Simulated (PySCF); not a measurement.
Precursor series Zr CH3-H. Gas-phase values, no solvent. One relaxed conformer stands for each flexible species; it need not be the lowest.

Method: B3LYP-D3(BJ)/def2-TZVP // PBE-D3(BJ)/def2-SVP run with PySCF. B3LYP has the VWN-RPA correlation part, as in Gaussian. 

| species | HOMO–LUMO gap (eV) | mean distance from the central atom to its bonded neighbours (Å) |
|---|---|---|
| 0 of 4 CH3 replaced by H | 6.17 | 2.221 |
| 1 of 4 CH3 replaced by H ([Zr(CH3)3(H)]) | 6.02 | 2.123 |
| 2 of 4 CH3 replaced by H | ___ | ___ |
| 4 of 4 CH3 replaced by H ([Zr(H)4]) | 5.58 | 1.854 |

Question: Complete the blanks.

Answer: 
- 2 of 4 CH3 replaced by H, HOMO–LUMO gap (eV): 5.77
- 2 of 4 CH3 replaced by H, mean distance from the central atom to its bonded neighbours (Å): 2.031
